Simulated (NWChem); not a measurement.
System: C$_{2}$H$_{5}$FOSi; SMILES O=C[C@H](F)[SiH3]

The following NWChem deck was run.

```
start job
memory heap 200 mb stack 900 mb global 1100 mb
geometry units angstroms noautoz
  O      0.807620     1.986511     0.090859
  C     -0.204212     1.368351     0.281342
  C     -0.508155     0.041088    -0.357793
  F     -1.734753    -0.413122     0.081058
  Si     0.835339    -1.280719     0.023188
  H     -1.015702     1.723605     0.970158
  H     -0.547675     0.191732    -1.453897
  H      0.365732    -2.573148    -0.551251
  H      0.979771    -1.400628     1.502144
  H      2.121897    -0.864693    -0.600134
end
basis spherical
  * library 6-311g**
end
dft
  xc xpbe96 cpbe96
  iterations 150
  mulliken
end
task dft energy
```

Excerpt of the output:

```
             Northwest Computational Chemistry Package (NWChem) 7.3.0
             --------------------------------------------------------

 C1  symmetry detected

                             Geometry "geometry" -> ""
                             -------------------------

 Output coordinates in angstroms (scale by  1.889725989 to convert to a.u.)

  No.       Tag          Charge          X              Y              Z
 ---- ---------------- ---------- -------------- -------------- --------------
    1 O                    8.0000     0.81229692     1.98850290    -0.03894447
    2 C                    6.0000    -0.20098755     1.38509364     0.18768609
    3 C                    6.0000    -0.51355553     0.02846006    -0.38182998
    4 F                    9.0000    -1.73965162    -0.39771573     0.08561215
    5 Si                  14.0000     0.82661973    -1.27804827     0.05892239
    6 H                    1.0000    -1.00744965     1.77823383     0.86166574
    7 H                    1.0000    -0.55818959     0.12354794    -1.48394863
    8 H                    1.0000     0.34886778    -2.59591110    -0.44691775
    9 H                    1.0000     0.97828283    -1.32349135     1.54131331
   10 H                    1.0000     2.11156007    -0.89960741    -0.59111629

 Effective nuclear repulsion energy (a.u.)     221.4790256197

  pbe96 is a nonlocal functional; adding pw91lda local functional.

                                 NWChem DFT Module
                                 -----------------

 Summary of "ao basis" -> "ao basis" (spherical)
 ------------------------------------------------------------------------------
       Tag                 Description            Shells   Functions and Types
 ---------------- ------------------------------  ------  ---------------------
 O                          6-311g**                 8       18   4s3p1d
 C                          6-311g**                 8       18   4s3p1d
 F                          6-311g**                 8       18   4s3p1d
 Si                         6-311g**                12       26   6s5p1d
 H                          6-311g**                 4        6   3s1p

            General Information
            -------------------
          SCF calculation type: DFT
          Wavefunction type:  closed shell.
          No. of atoms     :    10
          No. of electrons :    48
           Alpha electrons :    24
            Beta electrons :    24
          Charge           :     0
          Spin multiplicity:     1
          Use of symmetry is: off; symmetry adaption is: off
          Maximum number of iterations: 150
          AO basis - number of functions:   128
                     number of shells:    64
          Convergence on energy requested:  1.00D-06
          Convergence on density requested:  1.00D-05
          Convergence on gradient requested:  5.00D-04

              XC Information
              --------------
          PerdewBurkeErnzerhof Exchange Functional  1.000
            Perdew 1991 LDA Correlation Functional  1.000 local
           PerdewBurkeErnz. Correlation Functional  1.000 non-local

             Grid Information
             ----------------
          Grid used for XC integration:  medium
          Radial quadrature: Mura-Knowles
          Angular quadrature: Lebedev.
          Tag              B.-S. Rad. Rad. Pts. Rad. Cut. Ang. Pts.
          ---              ---------- --------- --------- ---------
          O                   0.60       49          12.0       434
          C                   0.70       49          11.0       434
          F                   0.50       49          11.0       434
          Si                  1.10       88          11.0       590
          H                   0.35       45          12.0       434
          Grid pruning is: on
          Number of quadrature shells:   509
          Spatial weights used:  Erf1

      Superposition of Atomic Density Guess
      -------------------------------------

 Sum of atomic energies:        -540.85414598

      Non-variational initial energy
      ------------------------------

 Total energy =    -542.781627
 1-e energy   =   -1186.919605
 2-e energy   =     422.658952
 HOMO         =      -0.304214
 LUMO         =      -0.022563

     ---------------------------------------------
      Total Density - Mulliken Population Analysis
     ---------------------------------------------

    Atom       Charge   Shell Charges
 -----------   ------   -------------------------------------------------------
    1 O    8     8.74   1.08  0.91  1.02  1.05  2.24  0.82  1.61  0.01
    2 C    6     5.43   1.10  0.89  0.46  0.80  1.16  0.43  0.48  0.12
    3 C    6     5.97   1.10  0.89  0.48  0.79  1.38  0.49  0.76  0.08
    4 F    9     9.43   1.08  0.92  1.19  1.10  2.48  0.85  1.81  0.00
    5 Si  14    13.43   0.79  1.18  0.97  1.02  0.81  0.49  1.95  3.94  0.55  1.30  0.32  0.09
    6 H    1     0.90   0.24  0.48  0.16  0.02
    7 H    1     0.81   0.23  0.43  0.13  0.02
    8 H    1     1.10   0.23  0.57  0.29  0.01
    9 H    1     1.10   0.23  0.57  0.29  0.01
   10 H    1     1.09   0.23  0.56  0.30  0.01

   convergence    iter        energy       DeltaE   RMS-Dens  Diis-err
 ---------------- ----- ----------------- --------- --------- ---------
 d= 0,ls=0.0,diis     1   -543.2220750364 -7.65D+02  1.80D-02  2.07D+00
 d= 0,ls=0.0,diis     2   -542.3335227179  8.89D-01  1.54D-02  1.04D+01
 d= 0,ls=0.0,diis     3   -543.3604311613 -1.03D+00  3.67D-03  3.44D-01
 d= 0,ls=0.0,diis     4   -543.3753693993 -1.49D-02  1.97D-03  1.88D-01
 d= 0,ls=0.0,diis     5   -543.3907332100 -1.54D-02  3.84D-04  8.46D-03
  Resetting Diis
 d= 0,ls=0.0,diis     6   -543.3913944017 -6.61D-04  1.28D-04  3.91D-04
 d= 0,ls=0.0,diis     7   -543.3914363938 -4.20D-05  8.05D-05  2.36D-05
 d= 0,ls=0.0,diis     8   -543.3914275986  8.80D-06  4.97D-05  1.19D-04
 d= 0,ls=0.0,diis     9   -543.3914388609 -1.13D-05  1.20D-05  6.73D-06
 d= 0,ls=0.0,diis    10   -543.3914395663 -7.05D-07  2.46D-06  3.15D-07

         Total DFT energy =     -543.391439566285
      One electron energy =    -1190.052460531067
           Coulomb energy =      477.430715150294
    Exchange-Corr. energy =      -52.248719805203
 Nuclear repulsion energy =      221.479025619692

 Numeric. integr. density =       47.999986478620

                       DFT Final Molecular Orbital Analysis
                       ------------------------------------

 Vector   22  Occ=2.000000D+00  E=-3.206053D-01
              MO Center=  4.9D-01, -1.3D+00,  3.0D-01, r^2= 3.4D+00
   Bfn.  Coefficient  Atom+Function         Bfn.  Coefficient  Atom+Function
  ----- ------------  ---------------      ----- ------------  ---------------
   118      0.225032   9 H  s               112     -0.213675   8 H  s
    90      0.208817   5 Si pz              113     -0.153060   8 H  s
   119      0.152785   9 H  s               117      0.133474   9 H  s
    89      0.132182   5 Si py              111     -0.127641   8 H  s
    28     -0.124247   2 C  s                87      0.120262   5 Si pz

 Vector   23  Occ=2.000000D+00  E=-2.775861D-01
              MO Center= -4.1D-01, -1.4D-01, -1.2D-01, r^2= 3.0D+00
   Bfn.  Coefficient  Atom+Function         Bfn.  Coefficient  Atom+Function
  ----- ------------  ---------------      ----- ------------  ---------------
    46      0.194723   3 C  s                67     -0.170171   4 F  pz
    65     -0.167968   4 F  px               66      0.167430   4 F  py
    63     -0.163898   4 F  pz               62      0.162710   4 F  py
    61     -0.153998   4 F  px              106     -0.154661   7 H  s
    89      0.146562   5 Si py               43      0.142442   3 C  px

 Vector   24  Occ=2.000000D+00  E=-2.246317D-01
              MO Center=  2.7D-01,  1.5D+00,  5.3D-02, r^2= 2.2D+00
   Bfn.  Coefficient  Atom+Function         Bfn.  Coefficient  Atom+Function
  ----- ------------  ---------------      ----- ------------  ---------------
    12      0.284958   1 O  py                8      0.271947   1 O  py
    46      0.240233   3 C  s                 9      0.223127   1 O  pz
    13      0.223282   1 O  pz                4      0.190330   1 O  py
   100     -0.186204   6 H  s               101     -0.173253   6 H  s
     5      0.156708   1 O  pz               44      0.157253   3 C  py

 Vector   25  Occ=0.000000D+00  E=-8.245868D-02
              MO Center=  8.5D-02,  1.2D+00,  2.7D-02, r^2= 2.5D+00
   Bfn.  Coefficient  Atom+Function         Bfn.  Coefficient  Atom+Function
  ----- ------------  ---------------      ----- ------------  ---------------
    78      0.418479   5 Si s                31     -0.369012   2 C  pz
    13      0.322814   1 O  pz              107     -0.287830   7 H  s
    27     -0.286151   2 C  pz               29     -0.249135   2 C  px
    30      0.226938   2 C  py                9      0.217135   1 O  pz
    12     -0.183677   1 O  py               23     -0.178647   2 C  pz

 Vector   26  Occ=0.000000D+00  E=-1.383011D-02
              MO Center=  7.5D-01, -1.3D+00, -3.1D-02, r^2= 5.0D+00
   Bfn.  Coefficient  Atom+Function         Bfn.  Coefficient  Atom+Function
  ----- ------------  ---------------      ----- ------------  ---------------
    46      0.955102   3 C  s                91      0.874784   5 Si px
    92     -0.616075   5 Si py              125     -0.548677  10 H  s
   119     -0.387080   9 H  s                47      0.318321   3 C  px
    88      0.316634   5 Si px              107     -0.274985   7 H  s
    93      0.257919   5 Si pz              113     -0.254358   8 H  s

[...]
```

Level: PBE/6-311G** (spherical d). Geometry: optimised at PBE0/def2-SVP.
